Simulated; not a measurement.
Input:

```yaml
crystal:
  periodic: [false, false, false]
  atoms:
    - { symbol: B, position_ang: [0.0, 0.0, 0.0] }
    - { symbol: C, position_ang: [0.0, 0.0, 1.95] }
    - { symbol: H, position_ang: [-0.9996, -0.3092, 2.3205] }
    - { symbol: H, position_ang: [0.7676, -0.7111, 2.3205] }
    - { symbol: H, position_ang: [0.232, 1.0203, 2.3205] }
    - { symbol: H, position_ang: [1.0305, 0.0, -0.595] }
    - { symbol: F, position_ang: [-1.1431, 0.0, -0.66] }
    - { symbol: O, position_ang: [-0.219, -1.6079, 0.5392] }
    - { symbol: H, position_ang: [-0.6224, -2.1606, -0.2037] }
    - { symbol: H, position_ang: [-0.1495, -1.0979, 1.5797] }
basis:
  gaussian: { orbitals: "6-31G*" }
hamiltonian:
  xc: pbe0
relax:
  f_tol: 0.15
  max_steps: 25
  restrain:
    - { distance: [0, 7], at: 1.41, k: 30.0 }
    - { distance: [9, 1], at: 1.11, k: 30.0 }
    - { distance: [0, 1], at: 2.8, k: 30.0 }
    - { distance: [9, 7], at: 2.21, k: 30.0 }
output:
  orbitals: {}
```

Command:

```bash
$ dft run input.yaml --threads 1 --pin off --max-ram 2048MiB --backend cpu --events-out ev --progress --plain --runs-dir out
```

Hardware: 1 thread of Arm Neoverse V1, with other jobs on the host.

**Question.** Roughly how long does this run take, and how much memory?

**Answer.** 33 s, with a peak of 0.16 GiB, for 10 ionic steps.
